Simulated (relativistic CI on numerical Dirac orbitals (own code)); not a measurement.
# Slater and spin-orbit integrals, Fm61+

Computed by Dirac-Coulomb-Breit CI, KLI orbitals optimised for each configuration, QED by a radiative potential, unscaled Slater integrals (own radial code, finite nucleus).

Slater integrals F^k, G^k are unscaled and averaged over j, outside the closed core [Ar] 3d10; ζ comes from projecting the Hamiltonian with its Breit term on Σ l·s of the shell.

- 4s2 4p6 4d3: F^2(4d,4d) = 364770, F^4(4d,4d) = 248600, ζ(4d) = 292430 cm⁻¹; <r>(4d) = 0.2722, <r^2>(4d) = 0.08489 (bohr units).
- 4s2 4p6 4d2 4f: F^2(4d,4d) = 364580, F^4(4d,4d) = 248460, ζ(4d) = 292160, F^2(4d,4f) = 369670, F^4(4d,4f) = 239090, G^1(4d,4f) = 351550, G^3(4d,4f) = 250560, G^5(4d,4f) = 186630, ζ(4f) = 63621 cm⁻¹; <r>(4d) = 0.2723, <r^2>(4d) = 0.085, <r>(4f) = 0.2484, <r^2>(4f) = 0.06947 (bohr units).
- 4s2 4p5 4d4: ζ(4p) = 2.5208e+06, F^2(4d,4d) = 364720, F^4(4d,4d) = 248560, F^2(4p,4d) = 363540, G^1(4p,4d) = 445200, G^3(4p,4d) = 285790, ζ(4d) = 291750 cm⁻¹; <r>(4p) = 0.2717, <r^2>(4p) = 0.0841, <r>(4d) = 0.2722, <r^2>(4d) = 0.08491 (bohr units).

Give the Racah parameters of the d shell in 4s2 4p6 4d3.

B = F²/49 − 5F⁴/441 = 4626 cm⁻¹ and C = 35F⁴/441 = 19730 cm⁻¹.

Averages of the first 10 configurations, taken without configuration mixing, which lowers the lowest level and can move excited configurations by several eV; other configurations of the list can lie among them:

```csv
Configuration,Parity,States,Average energy above the lowest level (eV)
4s2 4p6 4d3,even,120,166.8
4s2 4p6 4d2 4f,odd,630,531.5
4s2 4p5 4d4,odd,1260,650.3
4s 4p6 4d4,even,420,1160.5
4s 4p6 4d3 4f,odd,3360,1521.8
4s2 4p6 4d 4f 5s,odd,280,1667.4
4s2 4p6 4d2 5s,even,90,1303.7
4s2 4p6 4d2 5p,odd,270,1530.7
4s2 4p6 4d2 5d,even,450,1756.8
4s2 4p5 4d3 5s,odd,1440,1784.7
```

The run behind this took 2.5 s on one thread of Arm Neoverse N1. The host was shared, so the time is rough.
